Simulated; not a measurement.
Reaction (ligand exchange at the Si–C bond): `OC1([SiH2]F)BC1` + `N[SiH2][SiH3]` → `F[SiH2]N[SiH2][SiH3]` + `OC1BC1`

Program: an electronic-structure code. Geometries: PBE0-D4/def2-TZVP. ΔE: electronic, gas phase. CCSD(T)/CBS is the MP2 limit (def2-TZVPP, def2-QZVPP) plus CCSD(T) − MP2 in def2-TZVPP, frozen cores. This one scheme is used for every species. Functionals use def2-TZVPP. B3LYP here is the variant with VWN-RPA as its local correlation; programs differ in this. One conformer a species, not always the lowest.

`OC1([SiH2]F)BC1`:

Z-matrix (Å, degrees):
```
C
Si 1 1.852
C 1 1.550 2 113.0
O 1 1.422 2 113.9 3 135.9
B 1 1.532 2 123.4 3 -66.7
F 2 1.603 1 109.7 3 157.2
H 2 1.483 1 110.7 3 -85.0
H 2 1.486 1 110.2 3 38.2
H 3 1.086 1 116.7 2 2.4
H 3 1.091 1 116.9 2 139.7
H 4 0.962 1 108.0 2 89.4
H 5 1.183 1 146.8 2 -100.1
```

`N[SiH2][SiH3]`:

```xyz
10

N    -1.536    0.215   -0.893
Si    0.026   -0.495   -0.727
Si    1.048    0.382    1.187
H    -2.167    0.218   -0.107
H    -2.044    0.104   -1.756
H     0.805   -0.146   -1.947
H     0.050   -1.988   -0.623
H     0.166    0.187    2.373
H     1.314    1.839    1.043
H     2.337   -0.316    1.450
```

`F[SiH2]N[SiH2][SiH3]`:

Z-matrix (Å, degrees):
```
Si
N 1 1.706
F 1 1.602 2 112.5
H 1 1.478 2 108.9 3 -117.7
H 1 1.480 2 109.2 3 117.5
Si 2 1.740 1 127.7 3 84.7
H 2 1.011 1 115.7 3 -86.3
Si 6 2.344 2 111.8 1 -113.6
H 6 1.491 2 110.7 1 124.5
H 6 1.487 2 106.1 1 6.9
H 8 1.489 6 110.7 2 -175.4
H 8 1.487 6 110.6 2 63.6
H 8 1.490 6 109.6 2 -55.9
```

`OC1BC1`:

Z-matrix (Å, degrees):
```
C
B 1 1.525
C 1 1.539 2 59.7
O 1 1.396 2 121.4 3 -111.8
H 1 1.093 2 116.1 3 99.9
H 2 1.184 1 149.8 3 163.0
H 3 1.092 1 118.1 2 -99.5
H 3 1.084 1 117.4 2 120.0
H 4 0.962 1 108.0 2 145.8
```

```json
{"level": "PBE-D4", "ΔE (kJ/mol)": "-59.6", "difference from CCSD(T)/CBS": "10.2"}
{"level": "r2SCAN-D4", "ΔE (kJ/mol)": "-65.7", "difference from CCSD(T)/CBS": "4.1"}
{"level": "PBE0-D4", "ΔE (kJ/mol)": "-65.7", "difference from CCSD(T)/CBS": "4.1"}
{"level": "B3LYP-D4", "ΔE (kJ/mol)": "-69.0", "difference from CCSD(T)/CBS": "0.8"}
{"level": "ωB97X-V", "ΔE (kJ/mol)": "-68.5", "difference from CCSD(T)/CBS": "1.3"}
{"level": "ωB97M-V", "ΔE (kJ/mol)": "-68.4", "difference from CCSD(T)/CBS": "1.4"}
{"level": "B2PLYP", "ΔE (kJ/mol)": "-71.1", "difference from CCSD(T)/CBS": "-1.3"}
{"level": "PBE", "ΔE (kJ/mol)": "-60.3", "difference from CCSD(T)/CBS": "9.5"}
{"level": "r2SCAN", "ΔE (kJ/mol)": "-65.7", "difference from CCSD(T)/CBS": "4.1"}
{"level": "PBE0", "ΔE (kJ/mol)": "-66.2", "difference from CCSD(T)/CBS": "3.6"}
{"level": "B3LYP", "ΔE (kJ/mol)": "-70.3", "difference from CCSD(T)/CBS": "-0.5"}
{"level": "HF/def2-TZVPP", "ΔE (kJ/mol)": "-84.6", "difference from CCSD(T)/CBS": "-14.8"}
{"level": "MP2/def2-TZVPP", "ΔE (kJ/mol)": "-70.8", "difference from CCSD(T)/CBS": "-1.0"}
{"level": "SCS-MP2/def2-TZVPP", "ΔE (kJ/mol)": "-72.9", "difference from CCSD(T)/CBS": "-3.1"}
{"level": "CCSD/def2-TZVPP", "ΔE (kJ/mol)": "-73.1", "difference from CCSD(T)/CBS": "-3.3"}
{"level": "CCSD(T)/def2-TZVPP", "ΔE (kJ/mol)": "-70.5", "difference from CCSD(T)/CBS": "-0.7"}
{"level": "HF/def2-QZVPP", "ΔE (kJ/mol)": "-85.7", "difference from CCSD(T)/CBS": "-15.9"}
{"level": "MP2/def2-QZVPP", "ΔE (kJ/mol)": "-70.7", "difference from CCSD(T)/CBS": "-0.9"}
{"level": "SCS-MP2/def2-QZVPP", "ΔE (kJ/mol)": "-72.8", "difference from CCSD(T)/CBS": "-3.0"}
{"level": "HF/CBS(def2)", "ΔE (kJ/mol)": "-85.8", "difference from CCSD(T)/CBS": "-16.0"}
{"level": "MP2/CBS(def2)", "ΔE (kJ/mol)": "-70.1", "difference from CCSD(T)/CBS": "-0.3"}
{"level": "CCSD/CBS(def2)", "ΔE (kJ/mol)": "-72.4", "difference from CCSD(T)/CBS": "-2.6"}
{"level": "CCSD(T)/CBS", "ΔE (kJ/mol)": "-69.8", "difference from CCSD(T)/CBS": "0"}
```

Largest T1 diagnostic among the species: 0.013.

From PBE to PBE0 (25 % exact exchange), in def2-TZVPP and without D4, ΔE moves by −5.9 kJ/mol. In def2-TZVPP, CCSD(T) changes the Hartree–Fock value by +14.1 kJ/mol (the triples alone add +2.6 kJ/mol) and MP2 changes it by +13.9 kJ/mol.

CCSD(T)/CBS has its own doubt, a few kJ/mol and more with outer-core shells, so smaller differences from it don't rank the levels.

Wall times of runs on species here (9 to 13 atoms): PBE-D4/def2-TZVPP single point (4 runs), 2.6 to 6 s each on 2 to 4 threads; r2SCAN-D4/def2-TZVPP single point (4 runs), 4.9 to 12 s each on 2 to 4 threads; wB97X-V/def2-TZVPP single point (4 runs), 7.5 to 15 s each on 2 to 4 threads; CCSD(T)/def2-QZVPP single point, 20 s on one NVIDIA H100 GPU, with 2 threads; PBE0-D4/def2-TZVP relaxation (4 runs), 24 to 95 s each on 2 to 4 threads; CCSD(T)/def2-TZVPP single point (4 runs), 6.5 s to 5.7 min each on 2 to 4 threads, plus one NVIDIA H100 GPU for one of the runs. They ran on Arm Neoverse V1 or Arm Neoverse V2 (where recorded). Some hosts and some GPUs were shared, so the times are rough. The program was a development build.
